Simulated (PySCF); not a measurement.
Structure problem from calculated spectra and properties.

Formula: C6H9N.

- Rotational structure: rotational constants A, B, C: 9.916, 1.351, 1.216 GHz [GFN2-xTB]
- NMR, other nuclei: isotropic shieldings of nuclei other than C and H, by class: -118 (1 N) ppm [GIAO PBE0/pcSseg-1]
- Polarisability: 84.6 au [PBE0/def2-SVPD]
- 13C NMR: chemical shifts (computed TMS as zero) by class: 159.1 (1 C), 156.5 (1 C), 147.7 (1 C), 52.0 (1 C), 30.4 (1 C), 29.4 (1 C) ppm [GIAO PBE0/pcSseg-1]
- 1H NMR: chemical shifts (computed TMS as zero) by class: 8.03 (1 H), 6.54 (1 H), 3.79 (3 H), 2.76 (2 H), 2.52 (2 H) ppm [GIAO PBE0/pcSseg-1]
- UV, strongest line: among the 6 lowest singlet transitions: S2 at 5.54 eV (224 nm, f = 0.603) [TDDFT PBE0/def2-SVPD]
- Triplet: lowest triplet excitation (Tamm–Dancoff): 3.18 eV [TDA PBE0/def2-SVPD]
- Dipole: 1.22 D [PBE0/def2-SVPD]

The electronic properties come from PySCF, for the isolated species, density fitting. Levels stand in brackets. The structure is a single GFN2-xTB conformer in the gas phase; no vibrational or solvent corrections. Each NMR value is the plain mean over a class of atoms that symmetry, rotation or inversion makes alike.

Task: Give a SMILES that accounts for the data.

Result: Numbering: `[CH3:1]/[N:2]=[CH:3]/[C:4]1=[CH:5][CH2:6][CH2:7]1`. Its formula, C6H9N, gives 3 degrees of unsaturation: 1 ring and 2 π bonds in the structure found. 6 carbons fall into 6 classes; from least to most shielded: imine carbon [C3] (159.1 ppm), fully substituted alkene carbon [C4] (156.5 ppm), alkene CH carbon [C5] (147.7 ppm), N-methyl carbon [C1] (52.0 ppm), allylic carbon [C7] (30.4 ppm), allylic carbon [C6] (29.4 ppm). Hydrogen classes from least to most shielded: 1 H on an imine carbon, C3 (8.03 ppm), 1 H on an alkene CH carbon, C5 (6.54 ppm), 3 H on an N-methyl carbon, C1 (3.79 ppm, a mean of values up to 1.0 ppm apart in this geometry), 2 H on an allylic carbon, C7 (2.76 ppm), 2 H on an allylic carbon, C6 (2.52 ppm). The other shieldings belong to: -118 ppm, imine nitrogen [N2]. The optimised geometry has point group Cs and is an asymmetric top. Structure: `C1CC=C1/C=N/C`. Computed isomers that give other values at the same levels: `Cc1cccn1C` (13C chemical shifts (computed TMS as zero) by class: 130.1 (1 C), 123.7 (1 C), 113.3 (1 C), 112.0 (1 C), 35.1 (1 C), 14.5 (1 C) ppm); `N[C@@H]1C=C[C@H]2C[C@@H]12` (13C chemical shifts (computed TMS as zero) by class: 144.4 (1 C), 140.8 (1 C), 65.7 (1 C), 32.6 (1 C), 26.9 (1 C), 22.7 (1 C) ppm); `C=C(C#N)C(C)C` (13C chemical shifts (computed TMS as zero) by class: 139.4 (1 C), 136.1 (1 C), 122.5 (1 C), 41.2 (1 C), 24.0 (2 C) ppm). The assignments are read from this structure; whether some other isomer fits the data as well wasn't checked.

Conformer computed: `[CH3:1]/[N:2]=[CH:3]/[C:4]1=[CH:5][CH2:6][CH2:7]1`: N2–C3–C4–C5 179°.

Wall time of the runs with 16 atoms in the input: PBE0/pcSseg-1 NMR shielding (4 runs), 17 to 41 s each; TDDFT PBE0/def2-SVPD, 39 s. They ran on one thread of Arm Neoverse N1 or Intel Xeon at 2.7 GHz (where recorded). This isn't a like-for-like benchmark. Some hosts were shared, so the times are rough.
